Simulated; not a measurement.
Reactions of `O[Si](S)(S)Cl`.

Gas-phase electronic energies from the program, PBE0-D4/def2-TZVP geometries. CCSD(T)/CBS adds triple-zeta CCSD(T) − MP2 to the extrapolated MP2 energy (def2 sets, frozen cores). This one scheme is used for every species, atoms too. DFT in def2-TZVPP. Open shells (•) are unrestricted, without spin–orbit coupling. Spin–orbit coupling would lower the free atoms: a little for Cl, O, S, Si. Each species was taken in one conformer, which may not be the lowest.

| reaction | PBE0-D4 (eV) | B2PLYP (eV) | CCSD/CBS(def2) (eV) | CCSD(T)/CBS(def2) (eV) |
| --- | --- | --- | --- | --- |
| `O[Si](S)(S)Cl` → `O[Si]Cl` + `SS` | 3.24 | 2.99 | 3.16 | 3.18 |
| `O[Si](S)(S)Cl` + `C=CCC` → `O[SiH](S)S` + `C=CCCCl` | 1.70 | 1.68 | 1.69 | 1.69 |
| `O[Si](S)(S)Cl` + H₂ → `O[SiH](S)Cl` + H₂S | 0.50 | 0.39 | 0.40 | 0.46 |
| `O[Si](S)(S)Cl` + H₂ → `O[SiH](S)S` + HCl | 0.89 | 0.84 | 0.84 | 0.89 |
| `O[Si](S)(S)Cl` + HCl → `S[Si](S)(Cl)Cl` + H₂O | 0.08 | 0.18 | 0.14 | 0.12 |
| `O[Si](S)(S)Cl` + SiH₄ → `O[Si]([SiH3])(S)Cl` + H₂S | 0.62 | 0.69 | 0.67 | 0.68 |
| `O[Si](S)(S)Cl` → Cl• + 3 H• + O• + 2 S• + Si• | 28.10 | 27.58 | 27.76 | 28.34 |
| `O[Si](S)(S)Cl` + CH₄ → `C[Si](O)(S)Cl` + H₂S | 0.59 | 0.56 | 0.54 | 0.56 |
| `O[Si](S)(S)Cl` + H₂ → `S[SiH](S)Cl` + H₂O | 0.89 | 0.93 | 0.89 | 0.92 |

Largest T1 diagnostic: 0.014, for `O[Si]Cl`.

Wall times of runs on species here (2 to 12 atoms): PBE0-D4/def2-TZVPP single point (17 runs), 0.05 to 6 s each; PBE0-D4/def2-TZVP vibrational analysis (15 runs), 0.15 s to 2.8 min each. They ran on 2 to 4 threads of various AMD EPYC and Arm Neoverse processors (where recorded). Some hosts were shared with other jobs. The program was a development build.
